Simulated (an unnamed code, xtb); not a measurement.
One start relaxed at several levels (xtb for GFN2-xTB, else the unnamed code in def2-TZVP; correlated levels with the program's default frozen cores; the unnamed code runs restricted): SiH2(SiH3)2, start shape: trigonal monopyramidal, Si at the apex.

```xyz
11

Si    -0.2591    -1.2677    -0.1056
Si     0.4620     0.2610     1.5034
H      0.6883    -0.4418     2.7861
H      1.7251     0.8895     1.0566
H     -0.5694     1.3058     1.6894
Si    -0.3823     0.4491    -1.6814
H      0.0228     1.7264    -1.0531
H      0.5234     0.1474    -2.8125
H     -1.7712     0.5637    -2.1796
H     -1.4473    -1.5940     0.7369
H      1.0078    -2.0394     0.0598
```
Charge 0, spin multiplicity 1.

MP2 started from a stationary point reached with PBE/def2-TZVP. The start has about Cs symmetry, which a relaxation tends to keep; saddle points are then followed down their imaginary modes, and whether a run stops on one can hang on numerical noise. Bonds are judged by distance (1.2 times the sum of covalent radii, 1.32 for bridging hydrogen, 1.5 where pieces are held stiffly; atoms across a flat four-ring of two O, N, S or halogen bridges, and doubly bridged s-block atoms, are not joined).

```csv
level,first stationary point,lowering from it (kcal/mol),final structure,point group,Si–Si bonds (Å),Si–H bonds (Å),lowest mode (cm⁻¹),"rough cost (core-s, shared machine)"
GFN2-xTB,"first-order saddle, 34i cm⁻¹",0.1,"same bonds, tetrahedral",Cs,2.315,1.465 to 1.474,30,-
PBE,"first-order saddle, 93i cm⁻¹",0.9,"same bonds, tetrahedral",C2v,2.349,1.497 to 1.500,83,400
PBE0,"first-order saddle, 96i cm⁻¹",0.9,"same bonds, tetrahedral",C2v,2.341,1.488 to 1.491,87,500
MP2,"first-order saddle, 101i cm⁻¹",1.0,"same bonds, tetrahedral",C2v,[?],[?],88,1000 (from a pre-relaxed start)
```

### Question
Estimate the withheld MP2 entries.

### Answer

- MP2, Si–Si bonds (Å): 2.347
- MP2, Si–H bonds (Å): 1.480 to 1.483
